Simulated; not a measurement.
Several settings on one geometry of [W(SiF3)(CO)5]- (SiWC5O5F3⁻) (that of the charge -1 singlet, r2SCAN-D4/def2-SVP). The program on 4 threads of Intel Xeon on a shared host; times are rough.

Cartesian coordinates in Å:
```
W 0.007 -0.005 -0.601
Si -0.014 0.003 1.970
F -0.993 1.110 2.693
F 1.410 0.295 2.740
F -0.493 -1.378 2.725
C 0.011 0.008 -2.625
O 0.009 0.019 -3.790
C 2.056 -0.015 -0.449
O 3.207 -0.023 -0.320
C -2.041 0.004 -0.461
O -3.194 0.005 -0.340
C 0.015 2.043 -0.442
O 0.021 3.194 -0.308
C 0.001 -2.054 -0.459
O -0.002 -3.206 -0.335
```

Totals from different functionals, basis sets or treatments of relativity can't be compared as stabilities.

In the def2 sets W takes a core potential; there is no spin–orbit coupling. LC-ωPBE has ω = 0.4 bohr⁻¹.

The spins typed aren't always the lowest for that charge.

Question: Give the basis size and estimate the energy, ⟨S²⟩ and time of these runs.

```tsv
run	method	charge	state	further keys
1	UKS revPBE0/def2-SVP	-1	triplet	scf: {omitted_lower_state_checks: [starts]}; forces asked
2	UKS LC-ωPBE/def2-mTZVP	0	doublet	nuclear_model: gaussian; point_charges: [{charge: 2.00, position_ang: [6.438, 0.628, 0.291]}]; forces asked
3	RKS r2SCAN0/def2-mTZVP	-1	singlet	scf: {omitted_lower_state_checks: [starts]}; forces asked
```

Answer: 
```tsv
run	functions	energy (Eh)	⟨S²⟩	wall time
1	232	-1221.8325	2.02	2.1 min
2	330	-1222.7565	0.76	3.5 min
3	330	-1222.9524	–	55 s
```

The highest occupied level of an anion often lies above zero with these methods, and sets without diffuse functions describe the outer electron poorly.
